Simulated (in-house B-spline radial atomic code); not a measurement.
Orbital energies and mean radii along the 69-electron series, configuration 1s2 2s2 2p6 3s2 3p6 3d10 4s2 4p6 4d10 4f14 5s2 5p6 5d3/2(1). The effective charge is n√(-2ε), a non-relativistic measure. Computed with a radial B-spline atomic code at the basis-set limit: Dirac-Hartree-Fock, jj configuration that fills j = l - 1/2 first, finite nuclei.

| ion | Z | energy of 4d3/2 (Eh) | mean radius of 4d3/2 (bohr) | energy of 5p3/2 (Eh) | mean radius of 5p3/2 (bohr) | effective charge of 4d3/2 |
| --- | --- | --- | --- | --- | --- | --- |
| Hf3+ | 72 | -9.9977 | 0.52973 | -2.4788 | 1.3612 | 17.886 |
| Ta4+ | 73 | -11.197 | 0.51729 | -3.1525 | 1.2967 | 18.929 |
| W5+ | 74 | -12.494 | 0.50521 | -3.8847 | 1.2387 | 19.995 |
| Re6+ | 75 | -13.879 | 0.49351 | -4.6712 | 1.1863 | 21.074 |
| Os7+ | 76 | -15.349 | 0.4822 | -5.5095 | 1.1389 | 22.162 |
| Ir8+ | 77 | -16.899 | 0.47129 | -6.3979 | 1.0956 | 23.255 |
| Pt9+ | 78 | -18.529 | 0.46077 | -7.335 | 1.056 | 24.35 |
| Au10+ | 79 | -20.235 | 0.45064 | -8.32 | 1.0196 | 25.446 |
| Hg11+ | 80 | -22.016 | 0.44088 | -9.3521 | 0.9859 | 26.543 |
| Tl12+ | 81 | -23.871 | 0.43148 | -10.431 | 0.95465 | 27.638 |
| Pb13+ | 82 | -25.8 | 0.42243 | -11.555 | 0.92555 | 28.733 |
| Bi14+ | 83 | -27.801 | 0.41371 | -12.726 | 0.89836 | 29.827 |
| Po15+ | 84 | -29.873 | 0.40531 | -13.941 | 0.87289 | 30.918 |
| At16+ | 85 | -32.017 | 0.39722 | -15.202 | 0.84895 | 32.009 |
| Rn17+ | 86 | -34.232 | 0.38941 | -16.508 | 0.82641 | 33.097 |
| Fr18+ | 87 | -36.517 | 0.38188 | -17.858 | 0.80513 | 34.184 |
| Ra19+ | 88 | -38.873 | 0.37462 | -19.253 | 0.785 | 35.269 |
| Ac20+ | 89 | -41.298 | 0.3676 | -20.693 | 0.76593 | 36.353 |
| Th21+ | 90 | -43.793 | 0.36083 | -22.176 | 0.74781 | 37.435 |

Question: How does the screening of 4d3/2 change?

Answer: Z less the effective charge goes from 54.11 at Z = 72 to 52.57 at Z = 90; as the effective charge is taken from the energy by the non-relativistic formula, relativistic binding enters this too.

Time and hardware: 19 timed runs behind this took 0.75 to 3 s of wall time each (median 1.1 s), on one thread (processor not recorded).
